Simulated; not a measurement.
Values are calculated unless marked as measured or tabulated.
How relativity changes the ionisation of the radon ion Rn+ ([Hg] 6p5) to Rn2+ ([Hg] 6p4). Spin-unpolarised spherical Kohn-Sham, PBE, point nucleus unless stated (finite: rms radius 5.6915 fm), a radial shooting solver on a logarithmic mesh with Libxc functionals. A level marked "c x" has the speed of light scaled by that factor and shares open shells by 2j + 1; other Dirac levels either fill j = l - 1/2 first or share by 2j + 1.

| level | E(Rn+) (hartree) | E(Rn2+) (hartree) | IE (eV) | HOMO | <r> HOMO (bohr) |
|---|---|---|---|---|---|
| non-rel. | -21870.1434 | -21869.3998 | 20.236 | 6p | 2.406 |
| scalar-rel. | -23556.1656 | -23555.4166 | 20.383 | 6p | 2.348 |
| scalar-rel., finite nucleus | -23546.9522 | -23546.2030 | 20.386 | 6p | 2.348 |
| Dirac, 2j+1 shares | -23620.9032 | -23620.1443 | 20.652 | 6p3/2 | 2.437 |
| Dirac, low j first | -23620.9516 | -23620.2512 | 19.057 | 6p3/2 | 2.443 |
| Dirac, 2j+1 shares, finite nucleus | -23611.5481 | -23610.7890 | 20.655 | 6p3/2 | 2.436 |
| Dirac, c x 0.85 | -24580.9236 | -24580.1510 | 21.024 | 6p3/2 | 2.461 |
| Dirac, c x 1.25 | -22896.5912 | -22895.8400 | 20.443 | 6p3/2 | 2.422 |
| Dirac, c x 1.5 | -22553.3088 | -22552.5605 | 20.363 | 6p3/2 | 2.415 |

NIST Atomic Spectra Database: 19.0 eV (theoretical). The relativistic part of the total energy of Rn+ is -1741 hartree (Dirac, 2j+1 shares, finite nucleus), 8 % of the non-relativistic value. Spin polarisation and multiplet splitting of open shells are left out at every level.

Beside tabulated values, note that relativity, absent from the non-relativistic runs, is large for the heavy elements, and spin-unpolarised runs miss the spin-polarisation part of the exchange energy of open shells, and scalar-relativistic runs lack spin-orbit coupling.

Time and hardware: 18 timed runs behind this took 0.14 to 0.22 s of wall time each (median 0.2 s), on one thread (processor not recorded).
